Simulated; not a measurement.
The numbers below are computed, except where a source is named.
The hassium ion Hs+, configuration [Rn] 5f14 6d5 7s2.

Code: a radial shooting solver on a logarithmic mesh with Libxc functionals. Model: Dirac Kohn-Sham, LDA (Slater exchange, Perdew-Wang correlation), spin-unpolarised, spherical densities, finite nucleus; open shells are shared between the two j in proportion to 2j + 1; Fermi nuclear charge, rms radius 5.97 fm (estimated from 0.836 A^(1/3) + 0.57 fm).

Energy parts (Ry):
part                        energy
total                  -85680.6779
kinetic                117576.1391
electron-nucleus      -232883.5309
Hartree                 30890.1348
exchange-correlation    -1263.4209

Orbitals (lengths in bohr, moments of r in powers of bohr; r(90%) holds 90 % of the orbital's charge):
[
 {"orbital": "1s1/2", "occ.": "2", "eigenvalue (Ry)": "-12741.75", "r(90%)": "0.0199", "small-component weight": "1.87e-01"},
 {"orbital": "2s1/2", "occ.": "2", "eigenvalue (Ry)": "-2543.739", "r(90%)": "0.0695", "small-component weight": "4.58e-02"},
 {"orbital": "2p1/2", "occ.": "2", "eigenvalue (Ry)": "-2474.733", "r(90%)": "0.0590", "small-component weight": "4.64e-02"},
 {"orbital": "2p3/2", "occ.": "4", "eigenvalue (Ry)": "-1826.300", "r(90%)": "0.0759", "small-component weight": "3.59e-02"},
 {"orbital": "3s1/2", "occ.": "2", "eigenvalue (Ry)": "-674.4845", "r(90%)": "0.169", "small-component weight": "1.60e-02"},
 {"orbital": "3p1/2", "occ.": "2", "eigenvalue (Ry)": "-640.9926", "r(90%)": "0.161", "small-component weight": "1.61e-02"},
 {"orbital": "3p3/2", "occ.": "4", "eigenvalue (Ry)": "-485.5603", "r(90%)": "0.193", "small-component weight": "1.30e-02"},
 {"orbital": "3d3/2", "occ.": "4", "eigenvalue (Ry)": "-432.7145", "r(90%)": "0.171", "small-component weight": "1.29e-02"},
 {"orbital": "3d5/2", "occ.": "6", "eigenvalue (Ry)": "-404.9184", "r(90%)": "0.179", "small-component weight": "1.22e-02"},
 {"orbital": "4s1/2", "occ.": "2", "eigenvalue (Ry)": "-188.5910", "r(90%)": "0.351", "small-component weight": "6.18e-03"},
 {"orbital": "4p1/2", "occ.": "2", "eigenvalue (Ry)": "-172.4134", "r(90%)": "0.349", "small-component weight": "6.11e-03"},
 {"orbital": "4p3/2", "occ.": "4", "eigenvalue (Ry)": "-128.7825", "r(90%)": "0.407", "small-component weight": "4.91e-03"},
 {"orbital": "4d3/2", "occ.": "4", "eigenvalue (Ry)": "-103.3991", "r(90%)": "0.405", "small-component weight": "4.68e-03"},
 {"orbital": "4d5/2", "occ.": "6", "eigenvalue (Ry)": "-96.08124", "r(90%)": "0.421", "small-component weight": "4.43e-03"},
 {"orbital": "4f5/2", "occ.": "6", "eigenvalue (Ry)": "-62.65942", "r(90%)": "0.405", "small-component weight": "4.08e-03"},
 {"orbital": "4f7/2", "occ.": "8", "eigenvalue (Ry)": "-60.54006", "r(90%)": "0.413", "small-component weight": "3.97e-03"},
 {"orbital": "5s1/2", "occ.": "2", "eigenvalue (Ry)": "-47.28928", "r(90%)": "0.687", "small-component weight": "2.29e-03"},
 {"orbital": "5p1/2", "occ.": "2", "eigenvalue (Ry)": "-40.21344", "r(90%)": "0.706", "small-component weight": "2.18e-03"},
 {"orbital": "5p3/2", "occ.": "4", "eigenvalue (Ry)": "-28.05303", "r(90%)": "0.826", "small-component weight": "1.70e-03"},
 {"orbital": "5d3/2", "occ.": "4", "eigenvalue (Ry)": "-17.71367", "r(90%)": "0.900", "small-component weight": "1.46e-03"},
 {"orbital": "5d5/2", "occ.": "6", "eigenvalue (Ry)": "-15.95979", "r(90%)": "0.938", "small-component weight": "1.36e-03"},
 {"orbital": "5f5/2", "occ.": "6", "eigenvalue (Ry)": "-4.03714", "r(90%)": "1.21", "small-component weight": "9.13e-04"},
 {"orbital": "5f7/2", "occ.": "8", "eigenvalue (Ry)": "-3.70607", "r(90%)": "1.25", "small-component weight": "8.73e-04"},
 {"orbital": "6s1/2", "occ.": "2", "eigenvalue (Ry)": "-8.38458", "r(90%)": "1.45", "small-component weight": "6.25e-04"},
 {"orbital": "6p1/2", "occ.": "2", "eigenvalue (Ry)": "-5.99966", "r(90%)": "1.59", "small-component weight": "5.33e-04"},
 {"orbital": "6p3/2", "occ.": "4", "eigenvalue (Ry)": "-3.73846", "r(90%)": "1.95", "small-component weight": "3.59e-04"},
 {"orbital": "6d3/2", "occ.": "2", "eigenvalue (Ry)": "-1.15714", "r(90%)": "2.85", "small-component weight": "1.83e-04"},
 {"orbital": "6d5/2", "occ.": "3", "eigenvalue (Ry)": "-0.99842", "r(90%)": "3.07", "small-component weight": "1.57e-04"},
 {"orbital": "7s1/2", "occ.": "2", "eigenvalue (Ry)": "-1.17201", "r(90%)": "3.76", "small-component weight": "9.45e-05"}
]

The highest occupied level is 6d5/2 at -13.584 eV. The electron density at the nucleus is 2.448e+07 e/bohr^3. Summed over all electrons, <r^2> = 71.89 bohr^2, which gives a Langevin (diamagnetic) susceptibility term of -56.9 x 10^-6 cm^3/mol. The density falls to 0.001 e/bohr^3 at r = 4.31 bohr.

Timing: the run behind this took 0.26 s on one thread (processor not recorded).
